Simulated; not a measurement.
Numerical settings for neutral americium, [Rn] 5f7 7s2. Calculated with a radial shooting solver on a logarithmic mesh with Libxc functionals: scalar-relativistic Kohn-Sham, r2SCAN, spin-unpolarised, spherical densities, finite nucleus; meta-GGA in the generalised Kohn-Sham scheme; Fermi nuclear charge, rms radius 5.9048 fm. The defaults (mesh step 0.008 in ln r, mesh end at 40 bohr or more with all orbitals vanishing there, Anderson mixing 0.5 over 9 steps, residual threshold near 1e-9 with the energy settled to 1e-9 hartree or 1e-11 of itself, here a cap of 85 iterations) give E = -30369.644 hartree and 5f at -2.427 eV in 12 iterations. Run on one thread of a shared host, so times are rough (Intel(R) Xeon(R) 6975P-C): 0.13 s of CPU time, 0.13 s wall, 12 iterations on 2440 mesh points. Changes against that run (0 stands for a change within the tolerance of the run):

| setting | iterations | converged | E (mhartree) | e(5f) (meV) | CPU (s) |
|---|---|---|---|---|---|
| mesh step in ln r 0.12 | 2 | no | diverged | - | 0 |
| mesh step in ln r 0.02 | 12 | yes | +0.139 | 0 | 0.06 |
| mesh step in ln r 0.08 | 2 | no | diverged | - | 0.01 |
| residual threshold 1e-13 | 38 | yes | 0 | 0 | 0.23 |
| residual threshold 0.001 | 11 | yes | 0 | -0.16 | 0.12 |
| mixing 2.5 | 21 | yes | 0 | +0.0396 | 0.22 |
| linear mixing, mixing 1 | 9 | no | diverged | - | 0.2 |
| linear mixing, mixing 0.8 | 85 | no | +1.26e+04 | -1.2e+05 | 1.4 |
| mixing history 20 | 13 | yes | 0 | +0.0164 | 0.13 |
| iteration cap 5 | 5 | no | +13.6 | -203 | 0.06 |

No run marked as converged misses the energy by more than 1 mhartree. A mesh that ends early acts as a hard wall.
